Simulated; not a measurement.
Series SivinylX3: PBE-D4/def2-SVP single points on relaxed structures, gas phase. Binding counts from free atoms in the multiplicity of their measured ground term, without zero-point energy. The structures are stationary points that may keep the symmetry of their start.

```csv
species,atoms,state,geometry,HOMO (eV),LUMO (eV),gap (eV),binding per atom (eV),point group (within 0.1 Å)
Si(vinyl)(OMe)3 (C5H12O3Si),21,singlet,PBE-D4/def2-SVP,-6.17,-1.35,4.82,4.32,–
Si(vinyl)(NHEt)3 (C8H21N3Si),33,singlet,r2SCAN-D4/def2-SVP,-4.89,-0.96,3.93,4.19,–
```

Problem. Estimate the rows for Si(vinyl)(NCO)3 (C5H3N3O3Si) (singlet, PBE-D4/def2-SVP geometry).

Solution. 
```csv
species,atoms,state,geometry,HOMO (eV),LUMO (eV),gap (eV),binding per atom (eV),point group (within 0.1 Å)
Si(vinyl)(NCO)3 (C5H3N3O3Si),15,singlet,PBE-D4/def2-SVP,-7.20,-2.16,5.04,5.60,–
```

The gap (eV) runs from 3.93 (Si(vinyl)(NHEt)3) to 5.04 (Si(vinyl)(NCO)3).

Cost: 11 of the runs behind this (inputs of 15 to 33 atoms) took 3.1 s to 4.8 min of wall time each (median 17 s), on 2 to 4 threads of AMD EPYC 7R13 or Intel Xeon at 2.5 GHz, plus one NVIDIA H100 GPU for 5 of the runs. The hosts and some GPUs were shared with other jobs. The program was a development build.
